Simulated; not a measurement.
The numbers below are computed, except where a source is named.
Hf9+, configuration [Kr] 4d10 4f13 5s2 6s2 (not the ground configuration). Level of theory: Dirac Kohn-Sham, PBEsol, spin-unpolarised, spherical densities, finite nucleus; open shells fill j = l - 1/2 first; Fermi nuclear charge, rms radius 5.347 fm (a radial shooting solver on a logarithmic mesh with Libxc functionals).

X-ray form factor f0, the Fourier transform of the density (f0(0) = 63):

sin(theta)/lambda (1/angstrom)  f0 (electrons)
0.05                                    62.577
0.1                                     61.380
0.15                                    59.588
0.2                                     57.419
0.25                                    55.060
0.3                                     52.625
0.4                                     47.696
0.5                                     42.770
0.6                                     38.031
0.8                                     30.029
1                                       24.378
1.25                                    19.833
1.5                                     17.016
2                                       13.465

Time and hardware: the calculation behind this took 0.21 s of wall time on one thread (processor not recorded).
